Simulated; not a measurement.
The numbers below are computed, except where a source is named.
All-electron atom: the curium ion Cm+ in [Hg] 5f7 6p4 7s2 6d2 (not the ground configuration).

Code: a radial shooting solver on a logarithmic mesh with Libxc functionals. Model: Dirac Kohn-Sham, BLYP, spin-unpolarised, spherical densities, point nucleus; open shells fill j = l - 1/2 first.

Energy parts (hartree):
total: -31366.1116
kinetic: 39506.7724
electron-nucleus: -81922.1363
Hartree: 11568.7548
exchange-correlation: -519.5024

Orbitals (lengths in bohr, moments of r in powers of bohr):
| orbital | occ. | eigenvalue (hartree) | <r^4> |
|---|---|---|---|
| 1s1/2 | 2 | -4728.351 | 1.549e-07 |
| 2s1/2 | 2 | -898.0045 | 0.00002057 |
| 2p1/2 | 2 | -866.7590 | 0.00001163 |
| 2p3/2 | 4 | -692.3531 | 0.00002368 |
| 3s1/2 | 2 | -230.1465 | 0.0007309 |
| 3p1/2 | 2 | -216.0092 | 0.0006158 |
| 3p3/2 | 4 | -175.3691 | 0.001033 |
| 3d3/2 | 4 | -153.4969 | 0.0006460 |
| 3d5/2 | 6 | -145.4670 | 0.0007469 |
| 4s1/2 | 2 | -60.48587 | 0.01452 |
| 4p1/2 | 2 | -54.05036 | 0.01464 |
| 4p3/2 | 4 | -43.22674 | 0.02328 |
| 4d3/2 | 4 | -33.14176 | 0.02380 |
| 4d5/2 | 6 | -31.18366 | 0.02697 |
| 4f5/2 | 6 | -17.90298 | 0.02670 |
| 4f7/2 | 8 | -17.37436 | 0.02834 |
| 5s1/2 | 2 | -14.10449 | 0.2479 |
| 5p1/2 | 2 | -11.52895 | 0.2922 |
| 5p3/2 | 4 | -8.83211 | 0.4694 |
| 5d3/2 | 4 | -5.08647 | 0.7531 |
| 5d5/2 | 6 | -4.68447 | 0.8655 |
| 5f5/2 | 6 | -0.68491 | 5.757 |
| 5f7/2 | 1 | -0.63191 | 6.544 |
| 6s1/2 | 2 | -2.46252 | 5.676 |
| 6p1/2 | 2 | -1.69034 | 8.915 |
| 6p3/2 | 2 | -1.23295 | 16.25 |
| 6d3/2 | 2 | -0.39635 | 87.35 |
| 6d5/2 | 0 | -0.36344 | 107.4 |
| 7s1/2 | 2 | -0.41754 | 228.5 |
| 7p1/2 | 0 | -0.26752 | 515.1 |
| 7p3/2 | 0 | -0.21695 | 896.4 |

The highest occupied level is 6d3/2 at -10.785 eV. The density falls to 0.001 e/bohr^3 at r = 4.86 bohr. Summed over all electrons, <r^2> = 82.48 bohr^2, which gives a Langevin (diamagnetic) susceptibility term of -65.3 x 10^-6 cm^3/mol.

The run behind this took 0.34 s of wall time on one thread of Arm Neoverse N1. The host was shared with other jobs.
